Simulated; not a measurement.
Species: No I. Configuration: [Rn] 5f12 7s2 7p2 (not the ground configuration).

Calculated with a radial shooting solver on a logarithmic mesh with Libxc functionals: scalar-relativistic Kohn-Sham, PBEsol, spin-polarised, spherical densities, point nucleus; open shells are filled with parallel spins first (spin-orbit coupling, left out, can overturn this in heavy ions).

Energy parts (hartree):
total: -36583.2314
kinetic: 45529.7244
electron-nucleus: -94897.0110
Hartree: 13347.0394
exchange-correlation: -562.9842

Orbitals (lengths in bohr, moments of r in powers of bohr):
1s up: occ. 1; eigenvalue (hartree) -5528.777; <r^4> 1.094e-07; <1/r> 151.4
1s down: occ. 1; eigenvalue (hartree) -5528.777; <r^4> 1.094e-07; <1/r> 151.4
2s up: occ. 1; eigenvalue (hartree) -1077.646; <r^4> 0.00001419; <1/r> 35.67
2s down: occ. 1; eigenvalue (hartree) -1077.645; <r^4> 0.00001419; <1/r> 35.67
2p up: occ. 3; eigenvalue (hartree) -855.0993; <r^4> 0.00001474; <1/r> 27.62
2p down: occ. 3; eigenvalue (hartree) -855.0984; <r^4> 0.00001474; <1/r> 27.62
3s up: occ. 1; eigenvalue (hartree) -281.0738; <r^4> 0.0005002; <1/r> 12.95
3s down: occ. 1; eigenvalue (hartree) -281.0616; <r^4> 0.0005002; <1/r> 12.95
3p up: occ. 3; eigenvalue (hartree) -220.8093; <r^4> 0.0006593; <1/r> 10.75
3p down: occ. 3; eigenvalue (hartree) -220.7962; <r^4> 0.0006592; <1/r> 10.75
3d up: occ. 5; eigenvalue (hartree) -177.3375; <r^4> 0.0005180; <1/r> 9.831
3d down: occ. 5; eigenvalue (hartree) -177.3269; <r^4> 0.0005180; <1/r> 9.831
4s up: occ. 1; eigenvalue (hartree) -76.10385; <r^4> 0.009622; <1/r> 5.674
4s down: occ. 1; eigenvalue (hartree) -76.09542; <r^4> 0.009622; <1/r> 5.674
4p up: occ. 3; eigenvalue (hartree) -56.54428; <r^4> 0.01433; <1/r> 4.813
4p down: occ. 3; eigenvalue (hartree) -56.53697; <r^4> 0.01432; <1/r> 4.812
4d up: occ. 5; eigenvalue (hartree) -39.98140; <r^4> 0.01753; <1/r> 4.336
4d down: occ. 5; eigenvalue (hartree) -39.97320; <r^4> 0.01752; <1/r> 4.336
4f up: occ. 7; eigenvalue (hartree) -23.44656; <r^4> 0.01738; <1/r> 3.996
4f down: occ. 7; eigenvalue (hartree) -23.43433; <r^4> 0.01737; <1/r> 3.996
5s up: occ. 1; eigenvalue (hartree) -18.11576; <r^4> 0.1528; <1/r> 2.639
5s down: occ. 1; eigenvalue (hartree) -18.08011; <r^4> 0.1525; <1/r> 2.641
5p up: occ. 3; eigenvalue (hartree) -11.80352; <r^4> 0.2647; <1/r> 2.221
5p down: occ. 3; eigenvalue (hartree) -11.75943; <r^4> 0.2642; <1/r> 2.223
5d up: occ. 5; eigenvalue (hartree) -6.06398; <r^4> 0.4977; <1/r> 1.872
5d down: occ. 5; eigenvalue (hartree) -6.01470; <r^4> 0.4975; <1/r> 1.873
6s up: occ. 1; eigenvalue (hartree) -2.91423; <r^4> 3.416; <1/r> 1.134
6s down: occ. 1; eigenvalue (hartree) -2.87325; <r^4> 3.459; <1/r> 1.131
6p up: occ. 3; eigenvalue (hartree) -1.40404; <r^4> 9.089; <1/r> 0.8753
6p down: occ. 3; eigenvalue (hartree) -1.37565; <r^4> 9.211; <1/r> 0.8706
5f up: occ. 7; eigenvalue (hartree) -0.82192; <r^4> 2.616; <1/r> 1.346
5f down: occ. 5; eigenvalue (hartree) -0.77469; <r^4> 2.699; <1/r> 1.342
7s up: occ. 1; eigenvalue (hartree) -0.32510; <r^4> 181.0; <1/r> 0.4016
7s down: occ. 1; eigenvalue (hartree) -0.29317; <r^4> 170.3; <1/r> 0.4109
7p up: occ. 2; eigenvalue (hartree) -0.11720; <r^4> 790.1; <1/r> 0.2767
7p down: occ. 0; eigenvalue (hartree) -0.07596; <r^4> 910.0; <1/r> 0.2743

The highest occupied level is 7p up at -3.189 eV. Spin moment in Bohr magnetons: 4. The density falls to 0.001 e/bohr^3 at r = 5.55 bohr. Summed over all electrons, <r^2> = 111.0 bohr^2, which gives a Langevin (diamagnetic) susceptibility term of -87.9 x 10^-6 cm^3/mol.

Time and hardware: the calculation behind this took 0.53 s of wall time on one thread (processor not recorded).
